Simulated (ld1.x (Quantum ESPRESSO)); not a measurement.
Ranking TM potentials for protactinium

All share these settings but for the change named:

```json
{
 "Element": "Pa",
 "Generator": "ld1.x (Quantum ESPRESSO) 7.5",
 "Type": "norm-conserving Troullier–Martins (Kleinman–Bylander form)",
 "Functional": "PBEsol",
 "Relativity": "scalar-relativistic",
 "Frozen core": "[Xe] 4f14 5d10",
 "Valence charge": "13",
 "Reference configuration": "5f2 6s2 6p6 6d1 7s0 7p0 (charge +2)",
 "Partial waves": "6p (bound): rc 2.30 bohr; 6d (bound): rc 3.60 bohr; 5f (bound): rc 1.10 bohr; 6s (bound): rc 2.05 bohr",
 "Local potential": "the s channel",
 "Core correction": "Bessel-smoothed model core, default radius (core density twice the valence density)"
}
```

Cutoff: the first of the cutoffs (Ry, on a coarse ladder) from which the occupation-weighted sum of valence levels, in a spherical-Bessel basis at the reference potential, stays within 10 and 1 mRy of its value at 400 Ry; the density cutoff is not measured.

The base gives 140 Ry.

Of 8 variants that were run, those that failed, showed a ghost or another fault, or gave nearly equal values are left out.

(1) Rank these variants from softest to hardest (loose cutoff).
A. wave 5f (bound): rc 1.10 bohr becomes 5f (bound): rc 0.90 bohr
B. wave 5f (bound): rc 1.10 bohr becomes 5f (bound): rc 1.02 bohr
C. wave 5f (bound): rc 1.10 bohr becomes 5f (bound): rc 1.64 bohr
D. wave 5f (bound): rc 1.10 bohr becomes 5f (bound): rc 1.22 bohr

## Answers

(1) C (90 Ry), D (110 Ry), B (160 Ry), A (230 Ry).

Time and hardware: 5 timed runs behind this needed 6.1 to 18 s of wall time each (median 9.6 s), on one thread (processor not recorded).
